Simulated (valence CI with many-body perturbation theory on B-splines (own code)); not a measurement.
Values are calculated unless marked as measured or tabulated.
Bh CII: what the settings do

Level of theory: relativistic CI+MBPT: four valence electrons over a frozen Dirac-Fock core [He], radial functions for each j: 6 s, 6 p, 5 d, 3 f, 1 g, with the one-electron correlation potential Σ1 (screened to all orders), the two-electron term Σ2, the three-electron term Σ3, Breit, model QED; selected single and double excitations, second order for the rest (own B-spline code, finite nucleus).

No measured spectrum was set against this ion. As an estimate, large intervals hold to a few tenths of a per cent, small ones and those within an open d or f shell to about a per cent.

The reference run has the lowest level (2s^2 2p1/2^2) J=0 and an ionisation energy of 46103.3 eV. Its largest variational space holds 7308 state functions.

Levels are named by their leading jj configuration (3d3/2^4 stands for four electrons in 3d with j = 3/2), which in mixed levels can hold well under half, so a name can repeat and another be missing. Letters in brackets count levels of one name in rising energy.

| Level | Reference (eV) | Shift (cm⁻¹) |
| --- | --- | --- |
| (2s^2 2p1/2 2p3/2) J=1 | 8703 | +13723 |
| (2s^2 2p1/2 2p3/2) J=2 | 8714 | +13595 |
| (2s 2p1/2^2 2p3/2) J=2 | 9253 | +568687 |
| (2s 2p1/2^2 2p3/2) J=1 | 9406 | +569692 |
| (2s^2 2p3/2^2) J=2 | 17519 | +35248 |
| (2s^2 2p3/2^2) J=0 | 17630 | +35848 |
| (2s 2p1/2 2p3/2^2) J=2 [a] | 17931 | +585295 |
| (2s 2p1/2 2p3/2^2) J=3 | 17971 | +584718 |
| (2s 2p1/2 2p3/2^2) J=0 | 18113 | +586469 |
| (2s 2p1/2 2p3/2^2) J=2 [b] | 18147 | +586179 |
| (2s 2p1/2 2p3/2^2) J=1 [a] | 18149 | +586131 |
| (2s 2p1/2 2p3/2^2) J=1 [b] | 18155 | +585872 |

The ionisation energy moves by +16.8 eV.

Which of these changes was made?
A. scale of Σ1 1 → 1.1
B. orbitals per symmetry with explicit Σ2 and valence Breit (the others get mean screening factors) 5 → 2
C. QED terms on → off

C. QED terms on → off.

Run times: 4 timed runs behind this needed 7.7 to 9.6 s of wall time each, on one thread of Arm Neoverse N1. The hosts were shared, so the times are rough.
